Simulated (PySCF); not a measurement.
An unknown is described by computed data only.

Elements present: C, F, H and O. Monoisotopic mass: 113.0397 u (electron mass counted); charge +1.

| Item | Value |
| --- | --- |
| Triplet | lowest triplet excitation (Tamm–Dancoff): 3.29 eV [TDA PBE0/def2-SVPD] |
| NMR, other nuclei | isotropic shieldings of nuclei other than C and H, by class: 176 (1 O), 259 (1 F) ppm [GIAO PBE0/pcSseg-1] |
| 1H NMR | chemical shifts (computed TMS as zero) by class: 8.16 (1 H), 8.00 (1 H), 7.10 (1 H), 5.12 (3 H) ppm [GIAO PBE0/pcSseg-1] |
| Polarisability | 73.6 au [PBE0/def2-SVPD] |
| 13C NMR | chemical shifts (computed TMS as zero) by class: 175.6 (1 C), 152.3 (1 C), 151.9 (1 C), 143.3 (1 C), 118.3 (1 C), 72.6 (1 C) ppm [GIAO PBE0/pcSseg-1] |
| UV, first state | lowest singlet excitation: 5.59 eV (222 nm, f = 0.579) [TDDFT PBE0/def2-SVPD] |
| Rotational structure | rotational constants A, B, C: 3.603, 1.254, 0.936 GHz [GFN2-xTB] |

Electronic properties: PySCF, gas phase, density fitting. Levels stand in brackets. NMR shifts are as computed; neighbouring signals can stand in another order in a measured spectrum. Geometry: GFN2-xTB, one conformer, isolated ion. NMR values are class means; diastereotopic atoms form classes of their own.

Task: Which formula fits the mass and the elements?

Result: C6H6FO (calculated 113.0397). No other formula that holds each of these elements comes within 0.0003 u with a fitting electron parity and a possible valence count.

Task: Propose a structure and show how it fits.

Result: Numbering: `[CH2:1]=[CH:2][c:3]1[c:4]([F:5])[c+:6]1[O:7][CH3:8]`. 6 carbons fall into 6 classes; from least to most shielded: terminal =CH2 carbon [C1] (175.6 ppm), unsaturated ring carbon [C4] (152.3 ppm), unsaturated ring carbon [C6] (151.9 ppm), unsaturated ring carbon [C3] (143.3 ppm), alkene CH carbon [C2] (118.3 ppm), methoxy carbon [C8] (72.6 ppm). Hydrogen classes from least to most shielded: 1 H on a terminal =CH2 carbon, C1 (8.16 ppm), 1 H on a terminal =CH2 carbon, C1 (8.00 ppm), 1 H on an alkene CH carbon, C2 (7.10 ppm), 3 H on a methoxy carbon, C8 (5.12 ppm, a mean of values up to 0.6 ppm apart in this geometry). The other shieldings belong to: 176 ppm, oxygen bonded to 2 C [O7]; 259 ppm, fluorine bonded to C [F5]. S1 is mainly HOMO→LUMO (weight 0.97); the largest Löwdin shares of the orbital it empties are 0.28 on the alkene CH carbon, 0.27 on the terminal =CH2 carbon, 0.10 on an unsaturated ring carbon and 0.09 on the oxygen bonded to 2 C, of the orbital it fills 0.30 on the terminal =CH2 carbon, 0.24 on an unsaturated ring carbon, 0.14 on the alkene CH carbon and 0.12 on an unsaturated ring carbon. By its constants the optimised geometry is an asymmetric top. Structure: `C=Cc1c(F)[c+]1OC`. The assignments are read from this structure; whether some other isomer fits the data as well wasn't checked.

The values belong to the conformer `[CH2:1]=[CH:2][c:3]1[c:4]([F:5])[c+:6]1[O:7][CH3:8]`: C1–C2–C3–C4 0°, C4–C6–O7–C8 1°.

Wall time of the runs with 14 atoms in the input: PBE0/pcSseg-1 NMR shielding, 17 s; TDDFT PBE0/def2-SVPD, 25 s. They ran on one thread of AMD EPYC 7B13. Each time covers all that its run computed. The hosts were shared with other jobs, which can slow a run.
